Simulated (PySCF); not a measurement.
Isomers of C7H9O2P, from PBE0-D3(BJ)/def2-SVP geometry optimisation, gas phase in PySCF 2.14.0. One conformer each, no zero-point energy, no frequencies.

Task: Which isomer lies lowest at this level?
A. `[CH3:1][P@:2](=[O:3])([OH:4])[c:5]1[cH:6][cH:7][cH:8][cH:9][cH:10]1` with C1–P2–O4–H 169°, C1–P2–C5–C6 -113°: A = 2376, B = 785.4, C = 691.0 MHz, dipole 3.28 D
B. `[CH3:1][C@@H:2]1[CH2:3][P@@:4]1(=[O:5])[c:6]1[cH:7][cH:8][o:9][cH:10]1` with C3–P4–C6–C7 24°: A = 2654, B = 730.2, C = 637.1 MHz, dipole 4.03 D
C. `[CH3:1][C@@H:2]1[CH2:3][P@:4]1(=[O:5])[c:6]1[cH:7][cH:8][cH:9][o:10]1` with C3–P4–C6–C7 162°: A = 1949, B = 949.3, C = 730.2 MHz, dipole 3.94 D
D. `[CH2:1]=[CH:2][C:3]1=[C:4]([CH3:5])[P@:6]1(=[O:7])[C:8]([CH3:9])=[O:10]` with C1–C2–C3–C4 -178°, C4–P6–C8–C9 161°: A = 1375, B = 868.9, C = 771.7 MHz, dipole 2.26 D
E. `[CH:1]#[C:2][P:3]([CH2:4][CH:5]=[CH2:6])[C:7](=[O:8])[O:9][CH3:10]` with C2–P3–C4–C5 67°, P3–C4–C5–C6 109°, C2–P3–C7–O8 130°, P3–C7–O9–C10 -177°: A = 1947, B = 687.5, C = 544.5 MHz, dipole 1.60 D

Result: A. That is `C[P@](=O)(O)c1ccccc1`, 64.0 kcal/mol below the next.

| SMILES | mapped SMILES | E (Eh) | relative (kcal/mol) | relative (kJ/mol) | dipole (D) |
| --- | --- | --- | --- | --- | --- |
| C[P@](=O)(O)c1ccccc1 | [CH3:1][P@:2](=[O:3])([OH:4])[c:5]1[cH:6][cH:7][cH:8][cH:9][cH:10]1 | -763.01295 | 0.0 | 0.0 | 3.28 |
| C[C@@H]1C[P@@]1(=O)c1ccoc1 | [CH3:1][C@@H:2]1[CH2:3][P@@:4]1(=[O:5])[c:6]1[cH:7][cH:8][o:9][cH:10]1 | -762.91091 | 64.0 | 267.9 | 4.03 |
| C[C@@H]1C[P@]1(=O)c1ccco1 | [CH3:1][C@@H:2]1[CH2:3][P@:4]1(=[O:5])[c:6]1[cH:7][cH:8][cH:9][o:10]1 | -762.90875 | 65.4 | 273.6 | 3.94 |
| C=CC1=C(C)[P@]1(=O)C(C)=O | [CH2:1]=[CH:2][C:3]1=[C:4]([CH3:5])[P@:6]1(=[O:7])[C:8]([CH3:9])=[O:10] | -762.87310 | 87.8 | 367.2 | 2.26 |
| C#CP(CC=C)C(=O)OC | [CH:1]#[C:2][P:3]([CH2:4][CH:5]=[CH2:6])[C:7](=[O:8])[O:9][CH3:10] | -762.84813 | 103.4 | 432.7 | 1.60 |

As drawn, the lowest has an aromatic ring, an O–H bond and a P=O bond, which the highest lacks; the highest has a C=O bond, a C≡C bond and a C(=O)–O unit, which the lowest lacks.

Run times: 5 timed runs behind this (PBE0-D3(BJ)/def2-SVP geometry optimisation; inputs of 19 atoms) took 2.9 to 4.5 min of wall time each (median 3.6 min), on one thread of various Arm Neoverse and Intel Xeon processors. The hosts were shared with other jobs, which can slow a run.
